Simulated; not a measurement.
Start from `FC1[C@@H](F)C[C@@H]1F` and change one atom or group (the configuration at a centre changes too) to get `F[C@@H]1CC[C@H]1F`.

PBE0-D4/def2-TZVP geometries, multiplicity 1.

| property | `FC1[C@@H](F)C[C@@H]1F` |
| --- | --- |
| HOMO energy (PBE/def2-TZVPP) / eV | -7.24 |
| HOMO–LUMO gap (ωB97M-V/def2-TZVPP) / eV | 13.66 |
| LUMO energy (B3LYP/def2-TZVPP) / eV | 0.29 |
| zero-point energy (PBE0-D4/def2-TZVP) / kJ/mol | 231.2 |
| HOMO energy (B3LYP/def2-TZVPP) / eV | -8.67 |
| size of the dipole moment (B3LYP/def2-TZVPP) / D | 1.33 |

**Question.** What does the change do to each property? (An estimate is asked.)

**Answer.** The calculation gave: 
| property | `F[C@@H]1CC[C@H]1F` | shift |
| --- | --- | --- |
| HOMO energy (PBE/def2-TZVPP) / eV | -7.22 | 0.02 |
| HOMO–LUMO gap (ωB97M-V/def2-TZVPP) / eV | 13.91 | 0.25 |
| LUMO energy (B3LYP/def2-TZVPP) / eV | 0.83 | 0.54 |
| zero-point energy (PBE0-D4/def2-TZVP) / kJ/mol | 252.1 | 20.9 |
| HOMO energy (B3LYP/def2-TZVPP) / eV | -8.64 | 0.03 |
| size of the dipole moment (B3LYP/def2-TZVPP) / D | 2.33 | 1.00 |

Dipoles are sizes alone; their direction can turn.

Positive LUMOs are unbound, so they and the gaps depend on the basis.

B3LYP here is the variant with VWN-RPA as its local correlation; programs differ in this.

Wall times of runs on species here (12 atoms): PBE0-D4/def2-TZVPP single point (2 runs), 1.1 to 6 s each; B97M-V/def2-TZVPP single point (2 runs), 2.8 to 15 s each; PBE0-D4/def2-TZVP relaxation (2 runs), 7.5 to 50 s each; PBE0-D4/def2-TZVP vibrational analysis (2 runs), 68 s to 5.1 min each. They ran on 4 threads of AMD EPYC 9R45 or Arm Neoverse V1. The hosts were shared, and the program was a development build.
